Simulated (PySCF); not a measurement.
Someone meant to run PySCF with M062X/6-31G on CaCl, doublet, geometry from GFN2-xTB (such geometries of metal compounds can be far from the true shape) (the spin is typed, not shown lowest).

Input for PySCF:
```python
from pyscf import gto, scf, dft

mol = gto.M(
    atom='''
Ca   -0,00000000   -0.00000000   -1.08674836
Cl    0.00000000    0.00000000    1.27852748
''',
    basis='6-31g',
    spin=1,
    verbose=4,
)

mf = dft.UKS(mol)
mf.xc = 'm062x'
mf.kernel()
```

The log (banner, timings and long lists left out):

```
PySCF version 2.14.0

[INPUT] verbose = 4
[INPUT] num. atoms = 2
[INPUT] num. electrons = 37
[INPUT] charge = 0
[INPUT] spin (= nelec alpha-beta = 2S) = 1
[INPUT] symmetry False subgroup None
[INPUT] Mole.unit = angstrom
[INPUT] Symbol           X                Y                Z      unit          X                Y                Z       unit  Magmom
[INPUT]  1 Ca     0.000000000000   0.000000000000   0.000000000000 AA    0.000000000000   0.000000000000   0.000000000000 Bohr   0.0
[INPUT]  2 Cl     0.000000000000   0.000000000000   1.278527480000 AA    0.000000000000   0.000000000000   2.416066779930 Bohr   0.0

nuclear repulsion = 140.724587095148
number of shells = 16
number of NR pGTOs = 116
number of NR cGTOs = 30
basis = 6-31g
ecp = {}

******** <class 'pyscf.dft.uks.UKS'> ********
method = UKS
initial guess = minao
damping factor = 0
level_shift factor = 0
DIIS = <class 'pyscf.scf.diis.CDIIS'>
diis_start_cycle = 1
diis_space = 8
diis_damp = 0
SCF conv_tol = 1e-09
SCF conv_tol_grad = None
SCF max_cycles = 50
direct_scf = True
direct_scf_tol = 1e-13
number electrons alpha = 19  beta = 18
XC library pyscf.dft.libxc version 7.1.2
    S. Lehtola, C. Steigemann, M. J. T. Oliveira, and M. A. L. Marques,  SoftwareX 7, 1–5 (2018)
XC functionals = m062x
    Y. Zhao and D. G. Truhlar,  Theor. Chem. Acc. 120, 215 (2008)
    Y. Zhao and D. G. Truhlar,  Theor. Chem. Acc. 120, 215 (2008)
radial grids:
    Treutler-Ahlrichs [JCP 102, 346 (1995); DOI:10.1063/1.469408] (M4) radial grids

becke partition: Becke, JCP 88, 2547 (1988); DOI:10.1063/1.454033
pruning grids: <function nwchem_prune>
grids dens level: 3
symmetrized grids: False
atomic radii adjust function: <function treutler_atomic_radii_adjust>
small_rho_cutoff = 0
Set gradient conv threshold to 3.16228e-05
tot grids = 39304
init E= -1139.54586368414

cycle= 1 E= -1135.63695344821  delta_E= 3.91  |g|= 0.203  |ddm|= 3.21
cycle= 2 E= -1135.67278009327  delta_E= -0.0358  |g|= 0.0344  |ddm|= 1.42
cycle= 3 E= -1135.6741337556  delta_E= -0.00135  |g|= 0.00758  |ddm|= 0.274
cycle= 4 E= -1135.67442042962  delta_E= -0.000287  |g|= 0.00477  |ddm|= 0.19
cycle= 5 E= -1135.67450728414  delta_E= -8.69e-05  |g|= 0.00224  |ddm|= 0.0905
cycle= 6 E= -1135.67454001765  delta_E= -3.27e-05  |g|= 0.000646  |ddm|= 0.0765
cycle= 7 E= -1135.67454337464  delta_E= -3.36e-06  |g|= 0.000297  |ddm|= 0.014
cycle= 8 E= -1135.67454418688  delta_E= -8.12e-07  |g|= 0.00011  |ddm|= 0.00523
cycle= 9 E= -1135.67454432743  delta_E= -1.41e-07  |g|= 3.13e-05  |ddm|= 0.00278
cycle= 10 E= -1135.67454433931  delta_E= -1.19e-08  |g|= 1.81e-05  |ddm|= 0.000744
cycle= 11 E= -1135.67454434543  delta_E= -6.12e-09  |g|= 4.19e-06  |ddm|= 0.00095
cycle= 12 E= -1135.67454434564  delta_E= -2.07e-10  |g|= 6.67e-07  |ddm|= 0.000193
Extra cycle  E= -1135.67454434564  delta_E= -1.82e-12  |g|= 4.12e-07  |ddm|= 1.25e-05
converged SCF energy = -1135.67454434564  <S^2> = 0.75599576  2S+1 = 2.0059868
```

Task: Diagnose this run.

Result: A coordinate of atom 1 has a decimal comma. The run ends without an error, but with the wrong result: -1135.67454 Eh against -1137.71271 Eh for the correct input (2.04 Eh). Signs: nuclear repulsion 140.72 Eh in place of 76.07 Eh; <S^2> 0.76 in place of 0.75. Mend: use a decimal point.
```diff
     atom='''
-Ca   -0,00000000   -0.00000000   -1.08674836
+Ca   -0.00000000   -0.00000000   -1.08674836
```
